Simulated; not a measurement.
The numbers below are computed, except where a source is named.
Species: neutral copernicium. Configuration: [Hg] 5f14 6p5.75 6d10 7s2 7p0.25 (fractional occupations, a model configuration). Code: a radial shooting solver on a logarithmic mesh with Libxc functionals. Model: scalar-relativistic Kohn-Sham, BLYP, spin-polarised, spherical densities, finite nucleus; open shells are filled with parallel spins first (spin-orbit coupling, left out, can overturn this in heavy ions); Fermi nuclear charge, rms radius 6.07 fm (estimated from 0.836 A^(1/3) + 0.57 fm).

X-ray form factor f0, the Fourier transform of the density (f0(0) = 112):

| sin(theta)/lambda (1/angstrom) | f0 (electrons) |
|---|---|
| 0.05 | 110.538 |
| 0.1 | 106.741 |
| 0.15 | 101.648 |
| 0.2 | 96.120 |
| 0.25 | 90.685 |
| 0.3 | 85.581 |
| 0.4 | 76.559 |
| 0.5 | 68.956 |
| 0.6 | 62.495 |
| 0.8 | 52.206 |
| 1 | 44.583 |
| 1.25 | 37.690 |
| 1.5 | 32.606 |
| 2 | 24.838 |

Time and hardware: the calculation behind this took 0.39 s (wall time) on one thread (processor not recorded).
